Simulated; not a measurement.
Reaction (formal exchange of groups at a Ge–B bond): `[SiH3][GeH]([Cl])[BH]Cl` + `CCN` → `C[CH2][GeH]([SiH3])[Cl]` + `NBCl`

Isolated molecules relaxed with PBE0-D4/def2-TZVP; ΔE leaves out vibrations. CCSD(T)/CBS adds triple-zeta CCSD(T) − MP2 to the extrapolated MP2 energy (def2 sets, frozen cores). Functionals use def2-TZVPP. For Ge outer-core shells are correlated without core-valence functions, which leaves a few kJ/mol of doubt a bond. Scalar relativity is left out up to krypton. Each species was taken in one conformer, which may not be the lowest.

`[SiH3][GeH]([Cl])[BH]Cl`:

Cartesian coordinates in Å:
```
Si -0.504 -1.711 0.178
Ge 0.661 0.271 -0.469
Cl 2.549 0.211 0.605
B -0.344 2.006 0.004
Cl 0.187 3.027 1.291
H 0.325 -2.897 -0.150
H -0.764 -1.661 1.639
H -1.798 -1.785 -0.552
H 1.025 0.221 -1.966
H -1.338 2.319 -0.579
```

`CCN`:

Z-matrix (Å, degrees):
```
C
C 1 1.521
H 1 1.094 2 110.9
H 1 1.094 2 111.5 3 120.1
H 1 1.094 2 110.9 3 -119.7
N 2 1.454 1 115.8 3 59.8
H 2 1.095 1 109.6 3 -178.0
H 2 1.095 1 109.6 3 -62.3
H 6 1.013 2 110.3 1 -58.7
H 6 1.013 2 110.3 1 58.7
```

`C[CH2][GeH]([SiH3])[Cl]`:

Z-matrix (Å, degrees):
```
C
C 1 1.520
H 1 1.092 2 111.2
H 1 1.093 2 111.1 3 -119.9
H 1 1.093 2 111.7 3 120.1
Ge 2 1.957 1 113.4 3 -58.3
H 2 1.095 1 111.4 3 -179.0
H 2 1.093 1 111.2 3 61.9
Cl 6 2.180 2 106.3 1 61.3
Si 6 2.385 2 115.0 1 -54.6
H 6 1.542 2 111.3 1 175.4
H 10 1.488 6 109.8 2 -63.3
H 10 1.485 6 109.6 2 176.7
H 10 1.485 6 109.4 2 56.4
```

`NBCl`:

Cartesian coordinates in Å:
```
N -0.064 0.731 0.217
B 0.179 -0.596 -0.088
Cl -0.919 -1.462 -1.170
H 0.535 1.258 0.828
H -0.849 1.245 -0.148
H 1.117 -1.176 0.361
```

| species | PBE energy (Eh) |
| --- | --- |
| `[SiH3][GeH]([Cl])[BH]Cl` | -3313.96980 |
| `CCN` | -135.04122 |
| `C[CH2][GeH]([SiH3])[Cl]` | -2907.64688 |
| `NBCl` | -541.43959 |

Q: Work out ΔE.

A: ΔE = (-2907.64688) + (-541.43959) − (-3313.96980) − (-135.04122) = -0.07545 Eh = -2.05 eV. CCSD(T)/CBS gives -2.15 eV.

Largest T1 diagnostic among the species: 0.012.

The D4 term adds −0.03 eV with B3LYP and −0.02 eV with PBE0; it sums over pairs of atoms, weighted by their polarisabilities, and B3LYP, whose exchange is more repulsive, gets the larger term. From PBE to PBE0 (25 % exact exchange), in def2-TZVPP and without D4, ΔE moves by −0.05 eV.

B3LYP here is the variant with VWN-RPA as its local correlation; programs differ in this.

Wall times of runs on species here (6 to 14 atoms): PBE0-D4/def2-TZVPP single point (4 runs), 1.2 to 14 s each on 2 threads, plus one NVIDIA H100 GPU for one of the runs; CCSD(T)/def2-TZVPP single point (4 runs), 3.5 to 26 s each on 2 threads, plus one NVIDIA H100 GPU for 2 of the runs; PBE0-D4/def2-TZVP relaxation (4 runs), 7.5 to 21 s each on 2 threads, plus one NVIDIA H100 GPU for 2 of the runs; PBE0-D4/def2-TZVP vibrational analysis (2 runs), 47 to 80 s each on 2 threads. The processor was AMD EPYC 7R13 (where recorded). Some hosts and some GPUs were shared, so the times are rough. The program was a development build.
